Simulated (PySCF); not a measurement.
**MCm for M along the third period**

PBE0 with double-zeta basis sets in PySCF, for the lowest determinant that a PBE0 search found; no spin–orbit coupling. De refers to high-spin ground-configuration atoms. A positive dipole means M(−)Cm(+).

```json
{"M": "Mg", "basis": "ANO-RCC-VDZP", "state (unpaired electrons)": "nonet (f population 7.0)", "Re (Å)": "3.556", "ωe (cm⁻¹)": "96.9", "De (eV)": "0.24", "μ (D)": "0.64"}
{"M": "Al", "basis": "ANO-RCC-VDZP", "state (unpaired electrons)": "decet (f population 7.0)", "Re (Å)": "2.862", "ωe (cm⁻¹)": "250", "De (eV)": "1.63", "μ (D)": "2.13"}
{"M": "Si", "basis": "ANO-RCC-VDZP", "state (unpaired electrons)": "2S+1 = 11 (f population 7.0)", "Re (Å)": "2.735", "ωe (cm⁻¹)": "281", "De (eV)": "2.66", "μ (D)": "3.80"}
{"M": "S", "basis": "ANO-RCC-VDZP", "state (unpaired electrons)": "nonet (f population 7.1)", "Re (Å)": "2.329", "ωe (cm⁻¹)": "452", "De (eV)": "5.40", "μ (D)": "6.79"}
{"M": "Cl", "basis": "ANO-RCC-VDZP", "state (unpaired electrons)": "octet (f population 7.1)", "Re (Å)": "2.474", "ωe (cm⁻¹)": "320", "De (eV)": "5.11", "μ (D)": "3.32"}
```

By what factor does the harmonic wavenumber vary along the series?

At PBE0 it runs from 96.9 cm⁻¹ (CmMg) to 452 cm⁻¹ (CmS), a factor of 4.66.

The state changes along the series, so neighbouring rows are not always alike in their bonding.

Weak bonds: CmMg. Basis-set superposition, not corrected here, can be much of De in a small basis, most of all at correlated wavefunction levels. Functionals without a dispersion term scatter widely for such bonds, and LDA overbinds them. Spin–orbit coupling is left out, which matters for elements this heavy, above all for dissociation energies. With d or f electrons several states lie close, and the lowest PBE0 determinant need not be the measured ground state.
